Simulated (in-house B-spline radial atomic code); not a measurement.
# Binding energies in Md V (Md4+)

NIST's tabulated ground configuration is [Rn] 5f11; each binding energy is the energy of the ion with one electron taken from that subshell, relaxed, less that of the parent. All numbers are computed (Dirac-Hartree-Fock, average of configuration; Fermi nucleus of rms radius 5.89206 fm) with a radial B-spline atomic code at the basis-set limit, not measured. Energies include first-order Breit, QED and recoil terms.

```json
{"subshell": "1s", "X-ray name": "K", "binding energy (eV)": "145579", "-ε (eV)": "146721.3", "relaxation (eV)": "114.7"}
{"subshell": "2p1/2", "X-ray name": "L2", "binding energy (eV)": "27495.6", "-ε (eV)": "27724.2", "relaxation (eV)": "75.3"}
{"subshell": "2p3/2", "X-ray name": "L3", "binding energy (eV)": "21413.2", "-ε (eV)": "21560.2", "relaxation (eV)": "67.0"}
{"subshell": "3s", "X-ray name": "M1", "binding energy (eV)": "7504.8", "-ε (eV)": "7577.4", "relaxation (eV)": "39.7"}
{"subshell": "3p1/2", "X-ray name": "M2", "binding energy (eV)": "7067.3", "-ε (eV)": "7141.5", "relaxation (eV)": "41.6"}
{"subshell": "3p3/2", "X-ray name": "M3", "binding energy (eV)": "5620.9", "-ε (eV)": "5674.3", "relaxation (eV)": "37.0"}
{"subshell": "3d3/2", "X-ray name": "M4", "binding energy (eV)": "4949.9", "-ε (eV)": "5002.9", "relaxation (eV)": "41.1"}
{"subshell": "3d5/2", "X-ray name": "M5", "binding energy (eV)": "4677.2", "-ε (eV)": "4725.2", "relaxation (eV)": "39.7"}
{"subshell": "4p1/2", "X-ray name": "N2", "binding energy (eV)": "1884.5", "-ε (eV)": "1912.3", "relaxation (eV)": "19.8"}
{"subshell": "4p3/2", "X-ray name": "N3", "binding energy (eV)": "1486.8", "-ε (eV)": "1507.7", "relaxation (eV)": "17.4"}
{"subshell": "4d3/2", "X-ray name": "N4", "binding energy (eV)": "1168", "-ε (eV)": "1187.9", "relaxation (eV)": "17.9"}
{"subshell": "4d5/2", "X-ray name": "N5", "binding energy (eV)": "1097.7", "-ε (eV)": "1116.1", "relaxation (eV)": "17.2"}
{"subshell": "5s", "X-ray name": "O1", "binding energy (eV)": "533", "-ε (eV)": "543.3", "relaxation (eV)": "8.2"}
{"subshell": "5p1/2", "X-ray name": "O2", "binding energy (eV)": "446.8", "-ε (eV)": "456.6", "relaxation (eV)": "7.9"}
{"subshell": "5p3/2", "X-ray name": "O3", "binding energy (eV)": "344.6", "-ε (eV)": "351.7", "relaxation (eV)": "6.4"}
{"subshell": "5d3/2", "X-ray name": "O4", "binding energy (eV)": "216.5", "-ε (eV)": "222.4", "relaxation (eV)": "5.6"}
{"subshell": "5d5/2", "X-ray name": "O5", "binding energy (eV)": "201.2", "-ε (eV)": "206.4", "relaxation (eV)": "5.2"}
{"subshell": "6s", "X-ray name": "P1", "binding energy (eV)": "118.2", "-ε (eV)": "120.1", "relaxation (eV)": "1.5"}
{"subshell": "6p1/2", "X-ray name": "P2", "binding energy (eV)": "88.93", "-ε (eV)": "90.52", "relaxation (eV)": "1.25"}
{"subshell": "6p3/2", "X-ray name": "P3", "binding energy (eV)": "70.14", "-ε (eV)": "70.99", "relaxation (eV)": "0.75"}
{"subshell": "5f", "X-ray name": "-", "binding energy (eV)": "58.57", "-ε (eV)": "61.49", "relaxation (eV)": "3.09"}
```

Relaxation = -ε minus the binding energy without Breit, QED and recoil terms.

Emission lines follow as differences of binding energies, with λ = 12398.42 eV·Å / E:

| line | holes | energy (eV) | wavelength (Å) |
| --- | --- | --- | --- |
| K-L3 | 1s → 2p3/2 | 124165.5 | 0.099854 |
| K-L2 | 1s → 2p1/2 | 118083.1 | 0.105 |
| K-M3 | 1s → 3p3/2 | 139957.8 | 0.088587 |
| L3-M5 | 2p3/2 → 3d5/2 | 16736.0 | 0.74082 |
| L2-M4 | 2p1/2 → 3d3/2 | 22545.7 | 0.54992 |
| L3-M1 | 2p3/2 → 3s | 13908.4 | 0.89143 |
| L2-N4 | 2p1/2 → 4d3/2 | 26327.6 | 0.47093 |

Question: What screening constant σ does Moseley's law, E = (3/4)·13.6057 eV·(Z - σ)², need for K-L3?

Answer: σ = -9.31.

Moseley's non-relativistic formula needs a falling, then negative, screening constant for heavy elements, because relativity binds the 1s electron more strongly than the formula allows.

Question: What does it cost to remove both a 2p1/2 and a 5f electron?

Answer: 27575 eV, which is 21.19 eV more than the two single binding energies together.

Question: What does it cost to remove both a 4d3/2 and a 5s electron?

Answer: 1731 eV, which is 30.05 eV more than the two single binding energies together.

Question: What does it cost to remove both a 3s and a 6p1/2 electron?

Answer: 7611.5 eV, which is 17.71 eV more than the two single binding energies together.

Timing: 39 timed runs behind this took 1.5 to 2.1 s of wall time each (median 1.7 s), on one thread (processor not recorded).
